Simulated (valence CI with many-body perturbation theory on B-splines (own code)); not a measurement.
## Cf⁹²⁺: E2, E3, M1, M2 decay

Level of theory: relativistic CI+MBPT: four valence electrons over a frozen Dirac-Fock core [He], a basis of 11 s, 11 p, 10 d, 8 f, 5 g, 2 h functions for each j, with the one-electron correlation potential Σ1 (screened to all orders), the two-electron term Σ2, the three-electron term Σ3, Breit, model QED; selected single and double excitations, second order for the rest, scaled by the run's own slope (own B-spline code, finite nucleus).

No measured spectrum was set against this ion. As an estimate, large intervals hold to a few tenths of a per cent, small ones and those within an open d or f shell to about a per cent. Among the levels kept, up to 990 cm⁻¹ of a level comes from second order outside the variational space, and about a tenth of that is noise between levels of different J, which matters for small intervals.

Lines 1 to 50 of 101 in falling wavelength, among levels below 30599 eV, chosen from the decays that carry over 1 % of a level's rate. Wavelengths and rates use the calculated energies. Electric multipoles are in the length gauge, E1 and E2 with the static RPA response of the core. S is in atomic units (e²a₀⁴ for E2 and M2, e²a₀⁶ for E3), for M1 in squared Bohr magnetons. Weak lines are less certain than strong ones. Lines between different terms over intervals too small for the method are left out, as are lines whose strength nearly cancels. The highest levels of a list are the least certain.

Levels are named by their leading jj configuration (3d3/2^4 stands for four electrons in 3d with j = 3/2), which in mixed levels can hold well under half, so a name can repeat and another be missing. Letters in brackets count levels of one name in rising energy.

```
λ vac (Å)                           Upper                       Lower  Type   A (s⁻¹)  S (a.u.)
    2.276      (2s 2p1/2 2p3/2^2) J=2 [a]      (2s 2p1/2^2 2p3/2) J=2    M1  1.05e+12  2.29e+00
    2.263      (2s 2p1/2 2p3/2 3d5/2) J=5      (2s 2p1/2^2 3d5/2) J=3    E2  1.64e+10  9.55e-06
    2.263          (2s^2 2p1/2 2p3/2) J=1          (2s^2 2p1/2^2) J=0    M1  9.18e+11  1.18e+00
    2.257          (2s^2 2p1/2 2p3/2) J=2          (2s^2 2p1/2^2) J=0    E2  1.73e+10  4.52e-06
    2.240          (2s^2 2p3/2 3p1/2) J=1      (2s^2 2p1/2 3p1/2) J=0    M1  4.73e+11  5.91e-01
    2.236              (2s^2 2p3/2^2) J=2      (2s^2 2p1/2 2p3/2) J=2    M1  7.07e+11  1.47e+00
    2.236              (2s^2 2p3/2^2) J=2      (2s^2 2p1/2 2p3/2) J=2    E2  3.17e+10  7.91e-06
    2.230              (2s^2 2p3/2^2) J=2      (2s^2 2p1/2 2p3/2) J=1    M1  7.02e+11  1.44e+00
    2.227          (2s^2 2p3/2 3p3/2) J=3      (2s^2 2p1/2 3p3/2) J=2    M1  7.17e+11  2.06e+00
    2.226          (2s^2 2p3/2 3d5/2) J=4      (2s^2 2p1/2 3d5/2) J=3    M1  7.06e+11  2.60e+00
    2.206          (2s^2 2p3/2 3p1/2) J=2      (2s^2 2p1/2 3p1/2) J=1    M1  7.16e+11  1.42e+00
    2.198              (2s^2 2p3/2^2) J=0      (2s^2 2p1/2 2p3/2) J=2    E2  4.89e+10  2.24e-06
    2.192              (2s^2 2p3/2^2) J=0      (2s^2 2p1/2 2p3/2) J=1    M1  1.46e+12  5.72e-01
    2.076          (2s 2p1/2^2 2p3/2) J=2          (2s^2 2p1/2^2) J=0    M2  3.62e+09  6.23e-07
   0.8043          (2s 2p1/2^2 3p1/2) J=0      (2s 2p1/2^2 2p3/2) J=1    M1  1.20e+12  2.31e-02
   0.7987          (2s^2 2p3/2 3p1/2) J=2          (2s^2 2p3/2^2) J=0    E2  2.92e+12  4.24e-06
   0.7987          (2s^2 2p3/2 3p1/2) J=1          (2s^2 2p3/2^2) J=0    M1  3.96e+11  2.25e-02
   0.7977          (2s^2 2p1/2 3p1/2) J=1      (2s^2 2p1/2 2p3/2) J=2    E2  7.55e+12  6.53e-06
   0.7977          (2s^2 2p1/2 3p1/2) J=1      (2s^2 2p1/2 2p3/2) J=2    M1  1.02e+12  5.75e-02
   0.7974          (2s 2p1/2^2 3p1/2) J=0      (2s 2p1/2^2 2p3/2) J=2    E2  1.51e+13  4.34e-06
   0.7969          (2s^2 2p1/2 3p1/2) J=1      (2s^2 2p1/2 2p3/2) J=1    E2  7.56e+12  6.51e-06
   0.7969          (2s^2 2p1/2 3p1/2) J=1      (2s^2 2p1/2 2p3/2) J=1    M1  2.05e+11  1.15e-02
   0.7938          (2s^2 2p3/2 3p1/2) J=2          (2s^2 2p3/2^2) J=2    E2  1.06e+13  1.49e-05
   0.7938          (2s^2 2p3/2 3p1/2) J=2          (2s^2 2p3/2^2) J=2    M1  6.10e+11  5.65e-02
   0.7938          (2s^2 2p3/2 3p1/2) J=1          (2s^2 2p3/2^2) J=2    E2  7.60e+12  6.41e-06
   0.7938          (2s^2 2p3/2 3p1/2) J=1          (2s^2 2p3/2^2) J=2    M1  1.01e+12  5.63e-02
   0.7933          (2s^2 2p1/2 3p1/2) J=0      (2s^2 2p1/2 2p3/2) J=2    E2  1.51e+13  4.22e-06
   0.7926          (2s^2 2p1/2 3p1/2) J=0      (2s^2 2p1/2 2p3/2) J=1    M1  1.18e+12  2.19e-02
   0.7286      (2s 2p1/2 2p3/2 3p3/2) J=4  (2s 2p1/2 2p3/2^2) J=2 [b]    E2  6.87e+11  1.13e-06
   0.7223      (2s 2p1/2 2p3/2 3p3/2) J=4      (2s 2p1/2 2p3/2^2) J=3    E2  5.31e+12  8.39e-06
   0.7221          (2s^2 2p3/2 3p3/2) J=2          (2s^2 2p3/2^2) J=0    E2  3.30e+12  2.89e-06
   0.7220  (2s 2p1/2 2p3/2 3p3/2) J=3 [a]  (2s 2p1/2 2p3/2^2) J=2 [a]    E2  5.31e+12  6.51e-06
   0.7219  (2s 2p1/2 2p3/2 3p3/2) J=0 [b]  (2s 2p1/2 2p3/2^2) J=2 [b]    E2  9.41e+12  1.65e-06
   0.7214       (2p1/2^2 2p3/2 3p3/2) J=0       (2p1/2^2 2p3/2^2) J=2    E2  1.58e+13  2.75e-06
   0.7209          (2s^2 2p1/2 3p3/2) J=2      (2s^2 2p1/2 2p3/2) J=2    E2  5.71e+12  4.96e-06
   0.7208          (2s^2 2p1/2 3p3/2) J=1      (2s^2 2p1/2 2p3/2) J=2    E2  4.10e+12  2.14e-06
   0.7203          (2s^2 2p1/2 3p3/2) J=2      (2s^2 2p1/2 2p3/2) J=1    E2  2.47e+12  2.14e-06
   0.7202          (2s^2 2p1/2 3p3/2) J=1      (2s^2 2p1/2 2p3/2) J=1    E2  4.12e+12  2.14e-06
   0.7200          (2s^2 2p3/2 3p3/2) J=3          (2s^2 2p3/2^2) J=2    E2  6.55e+12  7.92e-06
   0.7199          (2s^2 2p3/2 3p3/2) J=1          (2s^2 2p3/2^2) J=2    E2  6.56e+12  3.39e-06
   0.7173          (2s^2 2p3/2 3d5/2) J=4      (2s 2p1/2 2p3/2^2) J=3    E2  6.35e+10  9.70e-08
   0.7163          (2s^2 2p3/2 3p3/2) J=0          (2s^2 2p3/2^2) J=2    E2  1.66e+13  2.79e-06
   0.7026      (2s 2p1/2 2p3/2 3d5/2) J=5      (2s 2p1/2 2p3/2^2) J=3    M2  8.09e+11  1.36e-06
   0.7026      (2s 2p1/2 2p3/2 3d5/2) J=5      (2s 2p1/2 2p3/2^2) J=3    E3  4.80e+10  1.42e-07
   0.7001          (2s^2 2p3/2 3d5/2) J=4          (2s^2 2p3/2^2) J=2    M2  8.01e+11  1.08e-06
   0.7001          (2s^2 2p3/2 3d5/2) J=4          (2s^2 2p3/2^2) J=2    E3  6.07e+10  1.43e-07
   0.5481  (2s 2p1/2 2p3/2 3p3/2) J=3 [a]      (2s 2p1/2^2 2p3/2) J=2    E2  2.32e+12  7.18e-07
   0.5472      (2s 2p1/2 2p3/2 3p3/2) J=4      (2s 2p1/2^2 2p3/2) J=2    E2  8.01e+12  3.16e-06
   0.5464          (2s^2 2p1/2 3p3/2) J=2          (2s^2 2p1/2^2) J=0    E2  8.41e+12  1.83e-06
   0.5463          (2s^2 2p1/2 3p3/2) J=1          (2s^2 2p1/2^2) J=0    M1  8.43e+11  1.53e-02
```

Time and hardware: the calculation behind this needed 94 s on one thread of Arm Neoverse V1. The host was shared with other jobs.
